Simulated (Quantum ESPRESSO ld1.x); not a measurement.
Species: Md LXXV. Configuration: [Ar] 3d9. Calculated with ld1.x of Quantum ESPRESSO 7.5: Dirac Kohn-Sham, relativistic LDA (MacDonald-Vosko exchange, VWN5 correlation), spin-unpolarised, spherical densities, point nucleus; open shells fill j = l - 1/2 first.

Spin-orbit splittings of the eigenvalues, e(l+1/2) - e(l-1/2), with zeta = 2 splitting/(2l+1) and mean radii in bohr:

2p: occ. 6; splitting (eV) 6107; zeta (eV) 4071; <r> j=l-1/2 0.03886; <r> j=l+1/2 0.05024
3p: occ. 6; splitting (eV) 1529; zeta (eV) 1019; <r> j=l-1/2 0.1162; <r> j=l+1/2 0.1349
3d: occ. 9; splitting (eV) 301.2; zeta (eV) 120.5; <r> j=l-1/2 0.1151; <r> j=l+1/2 0.1205

Timing: the calculation behind this took 0.63 s of wall time on one thread of Intel Xeon at 2.6 GHz. The host was shared with other jobs.
